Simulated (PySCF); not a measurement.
Species: Ru(C5H4Et)(dmpd), C14H20Ru (singlet state).
SMILES: `CC[c-]12->[Ru+2]3456789(<-[CH2]=[C]->3(C)[CH-]->4[C]->5(C)=[CH2]->6)<-[cH]([cH]->7[cH]->81)[cH]->92`

The closed-shell ground state was solved at several levels (PySCF, density fitting, gas phase). Isolated species at its PBE0-D3(BJ)/def2-SVP geometry, gas phase. Atoms past krypton carry effective core potentials; spin–orbit coupling is left out.

```
                             level  basis functions  total energy (Eh)  HOMO (eV)  LUMO (eV)  gap (eV)  dipole (D)
wB97X-D/pcSseg-1 (def2-TZVP on Ru)              378          -640.2340      -7.44       2.01      9.45        1.14
                 wB97X-D/def2-SVPD              474          -639.9212      -7.45       1.88      9.33        1.08
```

(1) Estimate the row for PBE0/pcSseg-1 (def2-TZVP on Ru), a basis of 378 functions; the other rows only guide the guess.

(2) Over all these levels, which gives the widest orbital gap and which the narrowest?

(3) How far do the dipole and the HOMO energy spread over the levels?

Results:

(1) Total energy -639.7434 Eh, HOMO -5.67 eV, LUMO 0.26 eV, gap 5.93 eV, dipole 1.11 D.

(2) wB97X-D/pcSseg-1 (def2-TZVP on Ru) (range-separated hybrid) has the widest, 9.45 eV, and PBE0/pcSseg-1 (def2-TZVP on Ru) (global hybrid, 25 % exact exchange) the narrowest, 5.93 eV. The two share the basis. From the narrowest to the widest the HOMO moves by -1.77 eV and the LUMO by +1.75 eV.

(3) The dipole runs from 1.08 to 1.14 D (mean 1.11 D) and the HOMO from -7.45 to -5.67 eV.

The pairwise dispersion term of wB97X-D wasn't added to the energies; at a given geometry it leaves orbitals and properties as they are.

Wall times with 35 atoms in the input: PBE0/pcSseg-1 Ru:def2-TZVP NMR shielding, 3.9 min; wB97X-D/pcSseg-1 Ru:def2-TZVP NMR shielding, 4.3 min; TDDFT wB97X-D/def2-SVPD, 6.9 min. They ran on 2 threads of Intel Xeon Platinum 8259CL. This isn't a like-for-like benchmark. The hosts were shared with other jobs.
